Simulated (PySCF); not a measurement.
All values below come from M06-2X/def2-TZVP (PySCF).

```python
import json, numpy as np
from pyscf import gto, dft
from fastk import lowrank_exchange
atoms = """
C      1.792832    -0.538727    -0.318302
Ga    -0.117808    -0.047699    -0.233460
C     -1.714770    -1.172448     0.117430
O     -0.403712     1.712144    -0.530509
H      2.132087    -0.956045     0.630662
H      1.968014    -1.294397    -1.085221
H      2.393459     0.339421    -0.548779
H     -2.394786    -1.139458    -0.735407
H     -1.452926    -2.212639     0.305365
H     -2.261023    -0.794380     0.983083
H     -1.314151     2.012038    -0.503963
"""
def scf(charge, spin, dm0=None):
    mol = gto.M(atom=atoms, basis='def2-tzvp', ecp={}, charge=charge, spin=spin, verbose=4, max_memory=5040)
    mf = dft.KS(mol, xc='m062x').density_fit(auxbasis="def2-universal-jkfit")
    mf.grids.level = 4
    mf.conv_tol = 1e-8
    mf.max_cycle = 60
    mf.kernel(dm0)
    if not mf.converged:
        mf = mf.newton().run(mf.mo_coeff, mf.mo_occ).undo_soscf()
    return mf
mf = scf(0, 0)
lowrank_exchange(mf)  # same exchange matrices as the stock routine, built faster for response steps
e, occ = np.ravel(mf.mo_energy), np.ravel(mf.mo_occ)
ev = 27.211386245988
occupied, empty = np.sort(e[occ > 0]) * ev, np.sort(e[occ == 0]) * ev
print("highest occupied levels (eV):", np.round(occupied[-6:], 3))
print("lowest empty levels (eV):", np.round(empty[:6], 3))
res = dict(converged=bool(mf.converged), energy=mf.e_tot, dispersion=float(mf.get_dispersion()) if mf.do_disp() else 0.0, nlc=bool(mf.do_nlc()), nao=mf.mol.nao, cycles=mf.cycles,
           occupied=occupied[-8:].tolist(), empty=empty[:8].tolist(), dipole=mf.dip_moment().tolist(), s2=float(mf.spin_square()[0]),
           mulliken=mf.mulliken_pop(verbose=3)[1].tolist(), meta_lowdin=mf.mulliken_meta(verbose=3)[1].tolist())
mf.grids = dft.gen_grid.Grids(mf.mol).set(level=2).build()  # coarser grid for the response steps
for singlet, n in ((True, 6), (False, 3)):
    td = mf.TDA(); td.singlet = singlet; td.nstates = n; td.conv_tol = 1e-4; td.kernel(); td.analyze(verbose=3)
    res["singlets" if singlet else "triplets"] = dict(e=(td.e * ev).tolist(), converged=np.ravel(td.converged).tolist(), f=td.oscillator_strength().tolist() if singlet else None)
dm = mf.make_rdm1()
res["vertical"] = []
for charge, spin in [(1, 1)]:
    ion = scf(charge, spin, np.array([dm / 2, dm / 2]) if dm.ndim == 2 else dm.sum(0))
    res["vertical"].append(dict(charge=charge, spin=spin, energy=ion.e_tot, converged=bool(ion.converged), s2=float(ion.spin_square()[0]), homo=float(np.ravel(ion.mo_energy)[np.ravel(ion.mo_occ) > 0].max() * ev)))
json.dump(res, open("result.json", "w"))
```

Output (fastk is a local helper that only speeds up exchange builds; the second block of atomic charges is the meta-Löwdin one):

```
nuclear repulsion = 277.326356780019
number of shells = 77
number of NR pGTOs = 294
number of NR cGTOs = 183
basis = def2-tzvp
ecp = {}

******** <class 'pyscf.df.df_jk.DFRKS'> ********
method = DFRKS
initial guess = minao
damping factor = 0
level_shift factor = 0
DIIS = <class 'pyscf.scf.diis.CDIIS'>
diis_start_cycle = 1
diis_space = 8
diis_damp = 0
SCF conv_tol = 1e-08
SCF conv_tol_grad = None
SCF max_cycles = 60
direct_scf = False
XC library pyscf.dft.libxc version 7.1.2
    S. Lehtola, C. Steigemann, M. J. T. Oliveira, and M. A. L. Marques,  SoftwareX 7, 1–5 (2018)
XC functionals = m062x
    Y. Zhao and D. G. Truhlar,  Theor. Chem. Acc. 120, 215 (2008)
    Y. Zhao and D. G. Truhlar,  Theor. Chem. Acc. 120, 215 (2008)
radial grids:
    Treutler-Ahlrichs [JCP 102, 346 (1995); DOI:10.1063/1.469408] (M4) radial grids

becke partition: Becke, JCP 88, 2547 (1988); DOI:10.1063/1.454033
grids dens level: 4
symmetrized grids: False
small_rho_cutoff = 0
Initial guess from minao.
tot grids = 225816
******** <class 'pyscf.df.df.DF'> ********
auxbasis = def2-universal-jkfit
init E= -2080.01296699205
  HOMO = -0.313434454033505  LUMO = -0.0311131781902425  gap/eV = 7.68235
cycle= 1 E= -2080.39877183198  delta_E= -0.386  |g|= 0.873  |ddm|= 2.34
  HOMO = -0.211458058776695  LUMO = 0.0146526859309096  gap/eV = 6.15279
cycle= 2 E= -2080.28146675989  delta_E= 0.117  |g|= 1.23  |ddm|=  1.2
  HOMO = -0.315845377755984  LUMO = 0.00863217257957852  gap/eV = 8.82948
cycle= 3 E= -2080.52934979815  delta_E= -0.248  |g|= 0.12  |ddm|= 0.747
  HOMO = -0.329431575629486  LUMO = 0.0077790601340109  gap/eV = 9.17597
cycle= 4 E= -2080.53193906804  delta_E= -0.00259  |g|= 0.0448  |ddm|= 0.0893
  HOMO = -0.326851381932934  LUMO = 0.0078178963072724  gap/eV = 9.10681
cycle= 5 E= -2080.53226377549  delta_E= -0.000325  |g|= 0.00705  |ddm|= 0.0305
  HOMO = -0.325920395854666  LUMO = 0.00834079365823954  gap/eV = 9.09571
cycle= 6 E= -2080.53227035513  delta_E= -6.58e-06  |g|= 0.00295  |ddm|= 0.00661
  HOMO = -0.326241897773834  LUMO = 0.0082662766851978  gap/eV = 9.10243
cycle= 7 E= -2080.53227151575  delta_E= -1.16e-06  |g|= 0.000466  |ddm|= 0.00207
  HOMO = -0.32621373364487  LUMO = 0.00825390712108964  gap/eV = 9.10133
cycle= 8 E= -2080.53227157262  delta_E= -5.69e-08  |g|= 7.01e-05  |ddm|= 0.000482
  HOMO = -0.326210681003715  LUMO = 0.00826379411916522  gap/eV = 9.10151
cycle= 9 E= -2080.53227157466  delta_E= -2.05e-09  |g|= 1.98e-05  |ddm|= 0.000149
  HOMO = -0.326213374846567  LUMO = 0.0082602034033574  gap/eV = 9.10149
Extra cycle  E= -2080.53227157475  delta_E= -8.87e-11  |g|= 1.22e-05  |ddm|= 3.31e-05
converged SCF energy = -2080.53227157475
highest occupied levels (eV): [-12.492 -12.409 -11.954 -10.177 -10.077  -8.877]
lowest empty levels (eV): [0.225 0.898 1.951 2.414 3.298 3.794]
Dipole moment(X, Y, Z, Debye): -1.03946, -1.49221,  0.36650
 ** Mulliken atomic charges  **
charge of    0C =     -0.71060
charge of    1Ga =      0.79243
charge of    2C =     -0.71104
charge of    3O =     -0.63734
charge of    4H =      0.15615
charge of    5H =      0.15595
charge of    6H =      0.16700
charge of    7H =      0.16001
charge of    8H =      0.15819
charge of    9H =      0.15954
charge of   10H =      0.30971
 ** Mulliken atomic charges  **
charge of    0C =     -0.60093
charge of    1Ga =      0.87106
charge of    2C =     -0.61072
charge of    3O =     -0.75802
charge of    4H =      0.12732
charge of    5H =      0.12709
charge of    6H =      0.13292
charge of    7H =      0.12784
charge of    8H =      0.12581
charge of    9H =      0.12758
charge of   10H =      0.33005
tot grids = 84520

******** <class 'pyscf.tdscf.rks.TDA'> for <class 'pyscf.df.df_jk.DFRKS'> ********
nstates = 6 singlet
deg_eia_thresh = 1.000e-03
wfnsym = None
conv_tol = 0.0001
eigh lindep = 1e-12
eigh level_shift = 0
eigh max_cycle = 100

Excitation energies (eV)
[5.85117563 7.02549302 7.16473387 7.50719766 7.62714124 8.05077273]

** Singlet excitation energies and oscillator strengths **
Excited State   1:      5.85118 eV    211.90 nm  f=0.0001
Excited State   2:      7.02549 eV    176.48 nm  f=0.0122
Excited State   3:      7.16473 eV    173.05 nm  f=0.2800
Excited State   4:      7.50720 eV    165.15 nm  f=0.0573
Excited State   5:      7.62714 eV    162.56 nm  f=0.0366
Excited State   6:      8.05077 eV    154.00 nm  f=0.1045

******** <class 'pyscf.tdscf.rks.TDA'> for <class 'pyscf.df.df_jk.DFRKS'> ********
nstates = 3 triplet
deg_eia_thresh = 1.000e-03
wfnsym = None
conv_tol = 0.0001
eigh lindep = 1e-12
eigh level_shift = 0
eigh max_cycle = 100

Excitation energies (eV)
[5.52800558 6.30035411 6.62108164]

** Triplet excitation energies and oscillator strengths **
Excited State   1:      5.52801 eV    224.28 nm  f=0.0000
Excited State   2:      6.30035 eV    196.79 nm  f=0.0000
Excited State   3:      6.62108 eV    187.26 nm  f=0.0000

nuclear repulsion = 277.326356780019
number of shells = 77
number of NR pGTOs = 294
number of NR cGTOs = 183
basis = def2-tzvp
ecp = {}

******** <class 'pyscf.df.df_jk.DFUKS'> ********
method = DFUKS
initial guess = minao
damping factor = 0
level_shift factor = 0
DIIS = <class 'pyscf.scf.diis.CDIIS'>
diis_start_cycle = 1
diis_space = 8
diis_damp = 0
SCF conv_tol = 1e-08
SCF conv_tol_grad = None
SCF max_cycles = 60
direct_scf = False
number electrons alpha = 29  beta = 28
XC library pyscf.dft.libxc version 7.1.2
    S. Lehtola, C. Steigemann, M. J. T. Oliveira, and M. A. L. Marques,  SoftwareX 7, 1–5 (2018)
XC functionals = m062x
    Y. Zhao and D. G. Truhlar,  Theor. Chem. Acc. 120, 215 (2008)
    Y. Zhao and D. G. Truhlar,  Theor. Chem. Acc. 120, 215 (2008)
radial grids:
    Treutler-Ahlrichs [JCP 102, 346 (1995); DOI:10.1063/1.469408] (M4) radial grids

becke partition: Becke, JCP 88, 2547 (1988); DOI:10.1063/1.454033
grids dens level: 4
symmetrized grids: False
small_rho_cutoff = 0
tot grids = 225816
******** <class 'pyscf.df.df.DF'> ********
auxbasis = def2-universal-jkfit
init E= -2080.53227157475
  alpha nocc = 29  HOMO = -0.326212075454684  LUMO = 0.00826256261471488
  beta  nocc = 28  HOMO = -0.370318130762263  LUMO = -0.326212075454691

WARN: HOMO -0.326212075454684 >= LUMO -0.326212075454691

cycle= 1 E= -2080.12627473341  delta_E= 0.406  |g|= 0.232  |ddm|= 0.504
  alpha nocc = 29  HOMO = -0.590126401032569  LUMO = -0.232871648484412
  beta  nocc = 28  HOMO = -0.588389722772223  LUMO = -0.486739835648208
  HOMO = -0.588389722772  LUMO = -0.486739835648  gap/eV = 2.76603
cycle= 2 E= -2080.14328733373  delta_E= -0.017  |g|= 0.208  |ddm|= 0.398
  alpha nocc = 29  HOMO = -0.589361655776682  LUMO = -0.202459752891691
  beta  nocc = 28  HOMO = -0.57343069519136  LUMO = -0.424301397019782
  HOMO = -0.573430695191  LUMO = -0.42430139702  gap/eV = 4.05801
cycle= 3 E= -2080.16367593547  delta_E= -0.0204  |g|= 0.0444  |ddm|= 0.131
  alpha nocc = 29  HOMO = -0.569884287824063  LUMO = -0.195395165108408
  beta  nocc = 28  HOMO = -0.55920783084162  LUMO = -0.416054160888855
  HOMO = -0.559207830842  LUMO = -0.416054160889  gap/eV = 3.89541
cycle= 4 E= -2080.16425410821  delta_E= -0.000578  |g|= 0.0262  |ddm|= 0.0359
  alpha nocc = 29  HOMO = -0.574831371725718  LUMO = -0.192768405817198
  beta  nocc = 28  HOMO = -0.560467594393433  LUMO = -0.411875850249714
  HOMO = -0.560467594393  LUMO = -0.41187585025  gap/eV = 4.04339
cycle= 5 E= -2080.16456867164  delta_E= -0.000315  |g|= 0.00631  |ddm|= 0.0195
  alpha nocc = 29  HOMO = -0.574237196187606  LUMO = -0.193745923754228
  beta  nocc = 28  HOMO = -0.560423532856456  LUMO = -0.411220468367603
  HOMO = -0.560423532856  LUMO = -0.411220468368  gap/eV = 4.06002
cycle= 6 E= -2080.16460979414  delta_E= -4.11e-05  |g|= 0.00261  |ddm|= 0.00972
  alpha nocc = 29  HOMO = -0.57427698741346  LUMO = -0.193774275016885
  beta  nocc = 28  HOMO = -0.560488023159231  LUMO = -0.411003592462897
  HOMO = -0.560488023159  LUMO = -0.411003592463  gap/eV = 4.06768
cycle= 7 E= -2080.16461773227  delta_E= -7.94e-06  |g|= 0.00129  |ddm|= 0.00473
  alpha nocc = 29  HOMO = -0.574218041787142  LUMO = -0.193756384225594
  beta  nocc = 28  HOMO = -0.560622764741047  LUMO = -0.410956328617338
  HOMO = -0.560622764741  LUMO = -0.410956328617  gap/eV = 4.07263
cycle= 8 E= -2080.16461919734  delta_E= -1.47e-06  |g|= 0.000546  |ddm|= 0.00156
  alpha nocc = 29  HOMO = -0.574143925358237  LUMO = -0.193786300980804
  beta  nocc = 28  HOMO = -0.56067737748963  LUMO = -0.410943575584483
  HOMO = -0.56067737749  LUMO = -0.410943575584  gap/eV = 4.07446
cycle= 9 E= -2080.16461969178  delta_E= -4.94e-07  |g|= 0.00024  |ddm|= 0.00102
  alpha nocc = 29  HOMO = -0.574016763920796  LUMO = -0.193790671476897
  beta  nocc = 28  HOMO = -0.560731698525742  LUMO = -0.410955935767255
  HOMO = -0.560731698526  LUMO = -0.410955935767  gap/eV = 4.07561
cycle= 10 E= -2080.16461990021  delta_E= -2.08e-07  |g|= 0.000125  |ddm|= 0.000815
  alpha nocc = 29  HOMO = -0.573925687759648  LUMO = -0.193786291408919
  beta  nocc = 28  HOMO = -0.560762511763856  LUMO = -0.410956451255622
  HOMO = -0.560762511764  LUMO = -0.410956451256  gap/eV = 4.07643
cycle= 11 E= -2080.16461997599  delta_E= -7.58e-08  |g|= 7.53e-05  |ddm|= 0.000563
  alpha nocc = 29  HOMO = -0.573881477319246  LUMO = -0.193782528217085
  beta  nocc = 28  HOMO = -0.560772569171294  LUMO = -0.410950229336223
  HOMO = -0.560772569171  LUMO = -0.410950229336  gap/eV = 4.07687
cycle= 12 E= -2080.16461999806  delta_E= -2.21e-08  |g|= 5.11e-05  |ddm|= 0.000295
  alpha nocc = 29  HOMO = -0.573846461450708  LUMO = -0.193787235108744
  beta  nocc = 28  HOMO = -0.560786501057619  LUMO = -0.410955026929336
  HOMO = -0.560786501058  LUMO = -0.410955026929  gap/eV = 4.07712
cycle= 13 E= -2080.16462000809  delta_E= -1e-08  |g|= 2.36e-05  |ddm|= 0.000261
  alpha nocc = 29  HOMO = -0.573837456463099  LUMO = -0.193786688724501
  beta  nocc = 28  HOMO = -0.56078889017249  LUMO = -0.410955192457052
  HOMO = -0.560788890172  LUMO = -0.410955192457  gap/eV = 4.07718
cycle= 14 E= -2080.16462000983  delta_E= -1.75e-09  |g|= 1.09e-05  |ddm|= 0.000101
  alpha nocc = 29  HOMO = -0.573837294265031  LUMO = -0.193786962713197
  beta  nocc = 28  HOMO = -0.560789351356222  LUMO = -0.410954892652178
  HOMO = -0.560789351356  LUMO = -0.410954892652  gap/eV = 4.07720
Extra cycle  E= -2080.16462000997  delta_E= -1.41e-10  |g|= 8.87e-06  |ddm|= 1.85e-05
converged SCF energy = -2080.16462000997  <S^2> = 0.76449519  2S+1 = 2.014443
```

Cost: very roughly 14 core-minutes.
